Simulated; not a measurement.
## A geometry optimisation of C2GeO with PBE0-D3(BJ)/def2-SVP

The starting geometry of this gas-phase singlet was optimised with GFN2-xTB.

```tsv
atom	x (Å)	y (Å)	z (Å)
C	-0.3591	-0.1072	-1.0159
C	0.5269	0.8053	-1.1133
Ge	0.3660	-0.2060	0.8205
O	-0.9789	-1.0236	-0.3189
```

Predict what it relaxes into with PBE0-D3(BJ)/def2-SVP.

2 bonds break, leaving `O=C=[C]=[Ge]`. Distances that change by over a tenth: C1–O4 (1.31 → 1.16 Å), C2–Ge3 (2.19 → 1.75 Å). Contacts that open: C1–Ge3 (1.98 → 3.05 Å), Ge3–O4 (1.94 → 4.21 Å).

The energy falls by 2.68 eV over 14 steps:

| step | E − E(last) (eV) |
| --- | --- |
| 1 | 2.679 |
| 2 | 2.546 |
| 4 | 1.943 |
| 5 | 1.221 |
| 7 | 0.548 |
| 8 | 0.447 |
| 10 | 0.086 |
| 11 | 0.014 |
| 13 | 0.000 |
| 14 | 0.000 |

Final geometry (Å):

```xyz
4

C    -0.6759   -0.5006   -0.8297
C     0.2455    0.0995   -0.1398
Ge    1.4875    0.9083    0.7902
O    -1.5022   -1.0388   -1.4483
```

No frequencies were run, so the end isn't proven a minimum. Run with an electronic-structure code, 50 s on 1 thread of Arm Neoverse N1 (shared host).
